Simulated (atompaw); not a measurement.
## cobalt: PAW (atompaw) pseudisation with PBE, scalar-relativistic reference atom.

Co (Z = 27), PAW, made with atompaw 4.2.0.5 (PBE, scalar-relativistic). Core [Ar], reference 3d7 4s1.5 4p0 (charge +0.5). Waves: 4s (bound): rc 2.60 bohr; 4s channel at 4.15 Ry: rc 3.00 bohr; 4p (bound, empty): rc 3.00 bohr; 4p channel at 1.8 Ry: rc 3.00 bohr; 3d (bound): rc 0.90 bohr; 3d channel at 0.75 Ry: rc 0.90 bohr. Local part: troulliermartins scheme with l = 3 at 0 Ry, radius 2.35 bohr. Core correction: smooth core density matched at 2.70 bohr. Augmentation charge: sinc compensation charge, radius 2.55 bohr; PAW radius 3.00 bohr; waves and projectors: custom rrkj vanderbiltortho.

All-electron outer shells of the reference configuration (PBE, scalar-relativistic, ld1.x):

```tsv
shell	level (eV)	outermost node (bohr)	outermost maximum (bohr)
3p	-69.85	0.28	0.68
3d	-12.39	–	0.66
4s	-8.99	0.96	2.26
4p	-4.21	1.05	2.94
```

Question: Does the generator finish with these settings?

Answer: No. atompaw 4.2.0.5 stopped with "atompaw: The overlap operator has at least one negative eigenvalue!": the overlap operator built from these waves and projectors is not positive definite.

The atompaw run behind this lasted 4.9 s of wall time on one thread (processor not recorded).
